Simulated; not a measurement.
Reactions of `C=C[CH2][GeH2][F]`.

Calculated with an electronic-structure code (gas phase, PBE0-D4/def2-TZVP geometries, no zero-point term in ΔE). CBS: MP2 limit from def2 TZ/QZ plus the TZ coupled-cluster correction, frozen cores. This one scheme is used for every species. DFT in def2-TZVPP. def2 core potentials past Kr. For Ge, Te outer-core shells are correlated without core-valence functions, which leaves a few kJ/mol of doubt a bond. Scalar relativity is left out up to krypton. One conformer a species, not always the lowest.

```tsv
reaction	CCSD(T)/CBS(def2) (kJ/mol)
`C=C[CH2][GeH2][F]` + `[CH3][Zn][TeH]` → `[CH3][Zn][Te][GeH2][F]` + propene	?
`C=C[CH2][GeH2][F]` + silanol → `C=CCO[SiH3]` + `[F][GeH3]`	89
`C=C[CH2][GeH2][F]` + `FC(F)(F)S` → `C=CCSC(F)(F)F` + `[F][GeH3]`	35
`C=C[CH2][GeH2][F]` + `BNC` → `BN(C)C=C` + `[CH3][GeH2][F]`	-6
`C=C[CH2][GeH2][F]` → `C[CH](C)[Ge][F]`	-26
`C=C[CH2][GeH2][F]` + `CCO[SiH3]` → `[F][GeH2][O][SiH3]` + `C=CCCC`	?
`C=C[CH2][GeH2][F]` + HCl → `[F][GeH2][CH2]Cl` + ethylene	51
`C=C[CH2][GeH2][F]` + HCl → `[F][GeH2][Cl]` + propene	?
`C=C[CH2][GeH2][F]` + `C[SiH3]` → `C[SiH2][GeH2][F]` + propene	-17
```

Q: Fill in the missing values. (Estimate.)

A: Computed: `C=C[CH2][GeH2][F]` + `[CH3][Zn][TeH]` → `[CH3][Zn][Te][GeH2][F]` + propene: -93.4 kJ/mol; `C=C[CH2][GeH2][F]` + `CCO[SiH3]` → `[F][GeH2][O][SiH3]` + `C=CCCC`: -102.4 kJ/mol; `C=C[CH2][GeH2][F]` + HCl → `[F][GeH2][Cl]` + propene: -78.7 kJ/mol.

Largest T1 diagnostic: 0.013, for `BN(C)C=C`.

Wall-clock times of runs on species here: PBE0-D4/def2-TZVP vibrational analysis (19 runs), 1.5 s to 3.7 min each. They ran on 2 to 4 threads of various AMD EPYC, Arm Neoverse and Intel Xeon processors (where recorded), plus one NVIDIA H100 GPU for one of the runs. Some shared hosts and GPUs; development build.
